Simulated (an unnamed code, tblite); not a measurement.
Spin states of MoCp(NO)2H (C5H6MoN2O2), each relaxed with PBE0-D4/def2-SVP in the unnamed code. Electronic energies in the gas phase.

In the def2 sets Mo takes a core potential; there is no spin–orbit coupling. The xTB rows come from tblite.

Singlet geometry (Cs within 0.1 Å):

```xyz
16

Mo    0.441    0.683   -0.325
C    -1.465   -0.730   -0.453
C    -1.351   -0.251    0.884
C    -0.147   -0.767    1.434
C     0.484   -1.567    0.437
C    -0.331   -1.541   -0.725
H    -2.281   -0.519   -1.143
H    -2.068    0.387    1.399
H     0.222   -0.595    2.444
H     1.423   -2.109    0.549
H    -0.125   -2.056   -1.661
N     2.037    1.347    0.216
O     3.051    1.730    0.634
N    -0.198    2.316   -0.782
O    -0.676    3.345   -1.028
H     0.982    0.328   -1.881
```

Triplet geometry (Cs within 0.1 Å):

```xyz
16

Mo   -0.177   -0.342    0.806
C     1.314    0.723   -0.678
C     0.228    1.592   -0.404
C    -0.962    0.989   -0.921
C    -0.603   -0.249   -1.511
C     0.797   -0.424   -1.341
H     2.354    0.886   -0.402
H     0.292    2.557    0.100
H    -1.965    1.412   -0.881
H    -1.283   -0.958   -1.982
H     1.380   -1.273   -1.691
N    -1.679   -1.332    1.262
O    -2.666   -1.941    1.449
N     0.814   -0.059    2.350
O     1.503    0.187    3.269
H     0.652   -1.769    0.574
```

Only these spin states were relaxed. Higher spins weren't run and may lie lower.

```
              level  triplet − singlet (kJ/mol)  lowest of these                                  remarks
           GFN1-xTB                       161.4          singlet                                        –
           GFN2-xTB                       146.8          singlet                                        –
   PBE-D4/def2-TZVP                       106.1          singlet                                        –
  BLYP-D4/def2-TZVP                       103.3          singlet                                        –
r2SCAN-D4/def2-TZVP                        95.9          singlet                                        –
  PBE0-D4/def2-TZVP                        86.1          singlet  spin-contaminated (⟨S²⟩ 2.17) (triplet)
```

```csv
state,donor atoms,mean metal–ligand distance (Å),range (Å),Mulliken spin on the metal (PBE0)
singlet,8,2.145,1.69–2.39,0
triplet,8,2.136,1.67–2.36,-0.16
```

⟨S²⟩ at PBE0-D4/def2-TZVP: singlet 0.00 (pure 0.00), triplet 2.17 (pure 2.00). The unpaired electrons of the triplet sit mostly on the ligands.

Change of the triplet − singlet gap on mixing in exact exchange, in kJ/mol: PBE to PBE0 (25 % exact exchange) -20.0.

The xTB methods have no term that favours high spin, so they put low spin too low.

Wall time of the runs with 16 atoms in the input: BLYP-D4/def2-TZVP single point in the unnamed code (2 runs), 7 to 13 s each on 4 threads; PBE-D4/def2-TZVP single point in the unnamed code (2 runs), 7 to 14 s each on 4 threads; r2SCAN-D4/def2-TZVP single point in the unnamed code (2 runs), 13 to 28 s each on 4 threads; PBE0-D4/def2-TZVP single point in the unnamed code (2 runs), 18 to 37 s each on 4 threads; PBE0-D4/def2-SVP relaxation in the unnamed code (2 runs), 42 to 66 s each on 4 threads. They ran on Arm Neoverse V2. The hosts were shared, so the times are rough. The unnamed code was a development build.
